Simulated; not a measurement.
The numbers below are computed, except where a source is named.
The hassium ion Hs4+, configuration [Hg] 5f14 6p5 6d5 (not the ground configuration). Level of theory: Dirac Kohn-Sham, PBE, spin-unpolarised, spherical densities, point nucleus; open shells are shared between the two j in proportion to 2j + 1 (a radial shooting solver on a logarithmic mesh with Libxc functionals).

Unscreened Slater integrals over Kohn-Sham orbitals (eV). Large and small components are both included.

\begin{tabular}{lr}
integral & value \\ \hline
F0(6d5/2,6d5/2) & 13.820 \\
F2(6d5/2,6d5/2) & 7.5030 \\
F4(6d5/2,6d5/2) & 5.0762 \\
F0(6d5/2,6d3/2) & 14.150 \\
F2(6d5/2,6d3/2) & 7.6578 \\
G2(6d5/2,6d3/2) & 7.6255 \\
G4(6d5/2,6d3/2) & 5.1613 \\
F0(6d5/2,6p3/2) & 15.529 \\
F2(6d5/2,6p3/2) & 7.8828 \\
G1(6d5/2,6p3/2) & 9.1130 \\
G3(6d5/2,6p3/2) & 5.7615 \\
F0(6d5/2,5f7/2) & 17.055 \\
F2(6d5/2,5f7/2) & 5.2686 \\
F4(6d5/2,5f7/2) & 2.6677 \\
G1(6d5/2,5f7/2) & 1.9513 \\
G3(6d5/2,5f7/2) & 1.7210 \\
G5(6d5/2,5f7/2) & 1.3779 \\
F0(6d3/2,6d3/2) & 14.514 \\
F2(6d3/2,6d3/2) & 7.8685 \\
F0(6d3/2,6p3/2) & 16.055 \\
F2(6d3/2,6p3/2) & 8.3504 \\
G1(6d3/2,6p3/2) & 10.062 \\
G3(6d3/2,6p3/2) & 6.3448 \\
F0(6d3/2,5f7/2) & 17.805 \\
F2(6d3/2,5f7/2) & 5.7962 \\
G3(6d3/2,5f7/2) & 2.0338 \\
G5(6d3/2,5f7/2) & 1.6116 \\
F0(6p3/2,6p3/2) & 18.421 \\
F2(6p3/2,6p3/2) & 10.137 \\
F0(6p3/2,5f7/2) & 21.605 \\
F2(6p3/2,5f7/2) & 8.6615 \\
G2(6p3/2,5f7/2) & 4.2415 \\
G4(6p3/2,5f7/2) & 3.3624 \\
F0(5f7/2,5f7/2) & 30.454 \\
F2(5f7/2,5f7/2) & 15.446 \\
F4(5f7/2,5f7/2) & 10.252 \\
F6(5f7/2,5f7/2) & 7.5981 \\
\end{tabular}

Time and hardware: the run behind this needed 0.31 s of wall time on one thread (processor not recorded).
